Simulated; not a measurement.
Reaction (substitution at a C–Sb bond): `C[S][SbH][CH3]` + `CO[SiH](F)S` → `CO[SiH](F)SC` + `C[S][SbH2]`

Gas-phase electronic energies from the program, PBE0-D4/def2-TZVP geometries. CBS: MP2 limit from def2 TZ/QZ plus the TZ coupled-cluster correction, frozen cores. Elements past krypton have def2 core potentials. For Sb outer-core shells are correlated without core-valence functions, which leaves a few kJ/mol of doubt a bond. One conformer a species, not always the lowest.

`C[S][SbH][CH3]`:

Z-matrix (Å, degrees):
```
C
S 1 1.814
H 1 1.090 2 111.8
H 1 1.090 2 111.5 3 -123.4
H 1 1.091 2 106.4 3 118.3
Sb 2 2.419 1 100.1 3 66.1
C 6 2.157 2 97.4 1 -113.0
H 6 1.711 2 92.5 1 153.4
H 7 1.090 6 108.7 2 77.6
H 7 1.092 6 109.3 2 -163.2
H 7 1.088 6 109.9 2 -42.4
```

`CO[SiH](F)S`:

Z-matrix (Å, degrees):
```
C
O 1 1.415
H 1 1.094 2 111.2
H 1 1.090 2 107.9 3 119.4
H 1 1.095 2 111.2 3 -121.6
Si 2 1.623 1 124.4 3 59.9
S 6 2.109 2 108.5 1 -172.8
F 6 1.597 2 107.9 1 -51.2
H 6 1.477 2 113.7 1 66.3
H 7 1.345 6 92.9 2 42.9
```

`CO[SiH](F)SC`:

Cartesian coordinates in Å:
```
C 0.965 -2.299 -0.531
O 0.565 -1.668 0.669
Si -0.265 -0.290 0.825
F -1.744 -0.422 0.230
S 0.722 1.249 -0.235
C -0.579 2.519 -0.175
H 1.764 -3.002 -0.292
H 0.129 -2.848 -0.972
H 1.338 -1.574 -1.262
H -0.423 -0.030 2.267
H -0.183 3.391 -0.695
H -1.479 2.176 -0.681
H -0.809 2.799 0.853
```

`C[S][SbH2]`:

```xyz
8

C    -0.356   -1.119    0.931
S     0.661    0.370    0.732
Sb   -0.006    1.020   -1.499
H    -0.104   -1.882    0.195
H    -1.421   -0.891    0.880
H    -0.131   -1.507    1.926
H    -0.226    2.673   -1.119
H     1.583    1.336   -2.046
```

```csv
species,HF/def2-TZVPP energy (Eh)
`C[S][SbH][CH3]`,-716.65386
`CO[SiH](F)S`,-901.80892
`CO[SiH](F)SC`,-940.85291
`C[S][SbH2]`,-677.59814
```

Problem. Work out ΔE.

Solution. ΔE = (-940.85291) + (-677.59814) − (-716.65386) − (-901.80892) = 0.01173 Eh = +30.8 kJ/mol. CCSD(T)/CBS gives +39.2 kJ/mol.

Largest T1 diagnostic among the species: 0.013.

In def2-TZVPP, CCSD(T) changes the Hartree–Fock value by +7.0 kJ/mol (the triples alone add +0.4 kJ/mol) and MP2 changes it by +11.1 kJ/mol.

Wall times of runs on species here (8 to 13 atoms): PBE0-D4/def2-TZVPP single point (4 runs), 2.7 to 6 s each on 2 to 4 threads, plus one NVIDIA H100 GPU for one of the runs; PBE0-D4/def2-TZVP relaxation (4 runs), 32 to 77 s each on 2 to 4 threads, plus one NVIDIA H100 GPU for one of the runs; CCSD(T)/def2-TZVPP single point (4 runs), 13 s to 2.5 min each on 2 to 4 threads, plus one NVIDIA H100 GPU for one of the runs; PBE0-D4/def2-TZVP vibrational analysis (2 runs), 2.2 to 2.4 min each on 2 to 4 threads. They ran on various AMD EPYC, Arm Neoverse and Intel Xeon processors. The hosts and some GPUs were shared, so the times are rough. The program was a development build.
